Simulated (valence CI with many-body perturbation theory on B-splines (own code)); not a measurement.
## Rn53+: key properties

Calculated by relativistic CI+MBPT: five valence electrons over a frozen Dirac-Fock core [Ar] 3d10, a basis of 11 s, 11 p, 10 d, 8 f, 5 g, 2 h functions for each j, with the one-electron correlation potential Σ1 (screened to all orders), the two-electron term Σ2, the three-electron term Σ3, Breit, model QED; selected single and double excitations, second order for the rest, scaled by the run's own slope (own B-spline code, finite nucleus).

No measured spectrum was set against this ion. As an estimate, large intervals hold to a few tenths of a per cent, small ones and those within an open d or f shell to about a per cent. Among the levels kept, up to 2100 cm⁻¹ of a level comes from second order outside the variational space, and about a tenth of that is noise between levels of different J, which matters for small intervals.

Levels are named by their leading jj configuration (3d3/2^4 stands for four electrons in 3d with j = 3/2), which in mixed levels can hold well under half, so a name can repeat and another be missing.

Rates and lifetimes use the calculated energies. Strong lines usually hold to 10 to 20 %, long lifetimes can be off by a factor of two.

Q: What is the ground level?

A: (4s^2 4p1/2^2 4p3/2) J=3/2, composition 48 % 4s2.4p3 2P° + 27 % 4s2.4p3 2D° + 24 % 4s2.4p3 4S°, g = 1.345.

Q: What is the ionisation energy?

A: 3151.1 eV; NIST lists 3149 ± 5 eV (theoretical).

Q: Name the longest-lived excited levels whose lifetime is computed, and their main decay.

A: (4s^2 4p1/2 4p3/2 4d5/2) J=9/2 at 33.454 Ry lives 304 ns, mostly by E2 to (4s^2 4p1/2^2 4d5/2) J=5/2; (4s^2 4p1/2 4p3/2^2) J=5/2 at 15.668 Ry lives 48.8 ns, mostly by M1 to (4s^2 4p1/2^2 4p3/2) J=3/2; (4s^2 4p1/2 4p3/2^2) J=1/2 at 16.299 Ry lives 18.9 ns, mostly by M1 to (4s^2 4p1/2^2 4p3/2) J=3/2.

Q: Where does the other parity begin?

A: At (4s^2 4p1/2^2 4d3/2) J=3/2, 14.526 Ry.

Q: How well does LS coupling describe the low levels?

A: Among the lowest 20 levels the leading LS term, summed over configurations, holds 55 % on average. For single configurations the figures are 54 % in LS and 97 % in jj coupling. Terms mix most in the J = 5/2 level at 18.449 Ry, where the leading one holds 34 %.

Q: Among levels below 63.295 Ry, which E1 lines absorb most strongly from the ground level?

A: to (4s^2 4p1/2 4p3/2 4d3/2) J=5/2 at 2.896 nm, f = 0.777; to (4s^2 4p1/2 4p3/2 4d3/2) J=3/2 at 2.881 nm, f = 0.691; to (4s 4p1/2^2 4p3/2^2) J=3/2 at 3.459 nm, f = 0.294.

Run time: the calculation behind this took 7.1 min of wall time on one thread of Intel Xeon Platinum 8259CL (Skylake/Cascade Lake). The host was shared with other jobs, which can slow a run.
